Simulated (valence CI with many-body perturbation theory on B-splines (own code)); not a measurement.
The numbers below are computed, except where a source is named.
**Ac⁴⁹⁺: what the settings do**

Method: relativistic CI+MBPT: four valence electrons over a frozen Dirac-Fock core [Kr], a basis of 6 s, 6 p, 5 d, 5 f, 1 g functions for each j, with the one-electron correlation potential Σ1 (screened to all orders), the two-electron term Σ2, the three-electron term Σ3, Breit, model QED; selected single and double excitations, second order for the rest, scaled by the run's own slope (own B-spline code, finite nucleus).

The last digits are not significant, and no measured levels were compared; by estimate large intervals hold to a few tenths of a per cent, small ones and those within an open d or f shell to about a per cent. Only levels of the ground parity were solved; by the run's estimate the other parity begins above the list, which can be wrong where configurations are misplaced.

The reference run has the lowest level (4d3/2^4) J=0 and an ionisation energy of 2763.68 eV. Its largest variational space holds 9004 state functions.

Levels are named by their leading jj configuration (3d3/2^4 stands for four electrons in 3d with j = 3/2), which in mixed levels can hold well under half, so a name can repeat and another be missing. Letters in brackets count levels of one name in rising energy.

Changed runs:
A. orbitals per symmetry with explicit Σ2 and valence Breit (the others get mean screening factors) 5 → 2; Davidson tolerance 2e-05 → 0.001
B. natural orbitals for correlation on → off; lowest core n in screening and Σ2 2 → 3
C. screening of Σ1 on → off; hole-hole ladder in Σ2 on → off
D. correlating orbitals by l 3 3 3 3 1 → 2 2 1 1 0; natural orbitals for correlation on → off (bad on purpose)

Excitation energies of the reference run in cm⁻¹, and shifts in cm⁻¹:

| Level | Reference | A | B | C | D |
| --- | --- | --- | --- | --- | --- |
| (4d3/2^3 4d5/2) J=1 | 355875 | -24 | -446 | -2408 | -586 |
| (4d3/2^3 4d5/2) J=4 | 408428 | +61 | -149 | -3540 | +55 |
| (4d3/2^3 4d5/2) J=2 | 420180 | +16 | -2.5 | -1561 | +314 |
| (4d3/2^3 4d5/2) J=3 | 432639 | +44 | +49 | -2199 | +405 |
| (4d3/2^2 4d5/2^2) J=2 [a] | 747806 | +11 | -489 | -3224 | -459 |
| (4d3/2^2 4d5/2^2) J=0 [a] | 748359 | +30 | -547 | -2027 | -714 |
| (4d3/2^2 4d5/2^2) J=4 [a] | 763220 | +43 | -552 | -4977 | -513 |
| (4d3/2^2 4d5/2^2) J=3 [a] | 768372 | +20 | -492 | -4205 | -401 |
| (4d3/2^2 4d5/2^2) J=5 | 786740 | +83 | -425 | -6213 | -174 |
| (4d3/2^2 4d5/2^2) J=6 | 801851 | +121 | -378 | -7418 | -5.3 |
| (4d3/2^2 4d5/2^2) J=1 | 805164 | +42 | -115 | -1770 | +281 |
| (4d3/2^2 4d5/2^2) J=3 [b] | 816927 | +72 | -47 | -2804 | +469 |
| Ionisation energy (eV) | 2763.68 | +0.042 | -0.15 | -0.45 | -0.19 |

Cost: 5 timed runs behind this needed 43 to 55 s of wall time each (median 45 s), on one thread of Arm Neoverse N1. The hosts were shared with other jobs, which can slow a run.
